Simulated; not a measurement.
`[NH2][Ta]([NH2])([NH2])=[S]` and `[NH2][Ta]([NH2])(=[S])[Cl]` differ in one atom or group.

PBE0-D4/def2-TZVP geometries, multiplicity 1. Each molecule was computed in one conformer, which needn't be the lowest.

Elements past krypton have def2 core potentials.

| property | `[NH2][Ta]([NH2])([NH2])=[S]` |
| --- | --- |
| LUMO energy (ωB97M-V/def2-TZVPP) / eV | 1.25 |
| HOMO–LUMO gap (ωB97M-V/def2-TZVPP) / eV | 10.26 |
| HOMO energy (B3LYP/def2-TZVPP) / eV | -6.64 |
| HOMO energy (PBE/def2-TZVPP) / eV | -5.74 |
| LUMO energy (PBE/def2-TZVPP) / eV | -1.46 |
| HOMO energy (ωB97M-V/def2-TZVPP) / eV | -9.01 |

(1) Give the same properties after the change, and the shifts. (An estimate is asked.)

Answers

(1) Computed: 
```json
{"property": "LUMO energy (ωB97M-V/def2-TZVPP) / eV", "`[NH2][Ta]([NH2])(=[S])[Cl]`": "0.62", "shift": "-0.63"}
{"property": "HOMO–LUMO gap (ωB97M-V/def2-TZVPP) / eV", "`[NH2][Ta]([NH2])(=[S])[Cl]`": "10.20", "shift": "-0.06"}
{"property": "HOMO energy (B3LYP/def2-TZVPP) / eV", "`[NH2][Ta]([NH2])(=[S])[Cl]`": "-7.23", "shift": "-0.59"}
{"property": "HOMO energy (PBE/def2-TZVPP) / eV", "`[NH2][Ta]([NH2])(=[S])[Cl]`": "-6.34", "shift": "-0.60"}
{"property": "LUMO energy (PBE/def2-TZVPP) / eV", "`[NH2][Ta]([NH2])(=[S])[Cl]`": "-2.24", "shift": "-0.78"}
{"property": "HOMO energy (ωB97M-V/def2-TZVPP) / eV", "`[NH2][Ta]([NH2])(=[S])[Cl]`": "-9.59", "shift": "-0.58"}
```

With PBE0 the HOMO falls by 0.60 eV and the LUMO falls by 0.81 eV, so the gap narrows by about 0.21 eV. PBE moves the HOMO by -0.60 eV and ωB97M-V by -0.58 eV. The zero-point energy changes by -62.7 kJ/mol with -6 modes.

Positive LUMOs are unbound, so they and the gaps depend on the basis.

B3LYP here is the variant with VWN-RPA as its local correlation; programs differ in this.

Wall-clock times of runs on species here (9 to 11 atoms): PBE0-D4/def2-TZVPP single point (2 runs), 2.4 to 4 s each; B97M-V/def2-TZVPP single point (2 runs), 4.8 to 12 s each; wB97M-V/def2-TZVPP single point (2 runs), 7 to 16 s each; PBE0-D4/def2-TZVP relaxation (2 runs), 19 to 23 s each; PBE0-D4/def2-TZVP vibrational analysis (2 runs), 83 s to 3.1 min each. They ran on 4 threads of Arm Neoverse V1 (where recorded). Some hosts were shared, so the times are rough. The program was a development build.
